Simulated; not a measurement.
One change: `[OH][Zn-]1[O]C(C(F)(F)F)=CC(C(F)(F)F)=[O+]1` becomes `FC(F)(F)C1=CC(C(F)(F)F)=[O+][In-]([F])([F])[O]1`.

PBE0-D4/def2-TZVP geometries, multiplicity 1. Each molecule was computed in one conformer, which needn't be the lowest.

Elements past krypton have def2 core potentials. Scalar relativity is left out up to krypton.

| property | `[OH][Zn-]1[O]C(C(F)(F)F)=CC(C(F)(F)F)=[O+]1` |
| --- | --- |
| HOMO energy (ωB97M-V/def2-TZVPP) / eV | -10.43 |
| size of the dipole moment (B3LYP/def2-TZVPP) / D | 1.90 |
| LUMO energy (PBE/def2-TZVPP) / eV | -3.92 |
| LUMO energy (PBE0/def2-TZVPP) / eV | -3.14 |
| HOMO–LUMO gap (PBE/def2-TZVPP) / eV | 2.71 |
| HOMO energy (B3LYP/def2-TZVPP) / eV | -7.94 |

Question: Give the same properties after the change, and the shifts. (Best estimate.)

Answer: the program gave:
| property | `FC(F)(F)C1=CC(C(F)(F)F)=[O+][In-]([F])([F])[O]1` | shift |
| --- | --- | --- |
| HOMO energy (ωB97M-V/def2-TZVPP) / eV | -11.06 | -0.63 |
| size of the dipole moment (B3LYP/def2-TZVPP) / D | 2.97 | 1.07 |
| LUMO energy (PBE/def2-TZVPP) / eV | -4.48 | -0.56 |
| LUMO energy (PBE0/def2-TZVPP) / eV | -3.74 | -0.60 |
| HOMO–LUMO gap (PBE/def2-TZVPP) / eV | 3.28 | 0.57 |
| HOMO energy (B3LYP/def2-TZVPP) / eV | -8.76 | -0.82 |

With PBE0 the HOMO falls by 0.79 eV and the LUMO falls by 0.60 eV, so the gap widens by about 0.19 eV. PBE moves the HOMO by -1.13 eV and ωB97M-V by -0.63 eV. Dipoles are sizes alone; their direction can turn.

B3LYP here is the variant with VWN-RPA as its local correlation; programs differ in this.

Wall-clock times of runs on species here (17 atoms): PBE0-D4/def2-TZVPP single point (2 runs), 3.5 to 3.6 s each; B97M-V/def2-TZVPP single point (2 runs), 4.5 to 5 s each; wB97M-V/def2-TZVPP single point (2 runs), 4.5 to 8.5 s each; PBE0-D4/def2-TZVP relaxation (2 runs), 36 to 37 s each. They ran on one NVIDIA H100 GPU, with 11 threads of AMD EPYC 7R13. The hosts were shared, and the program was a development build.
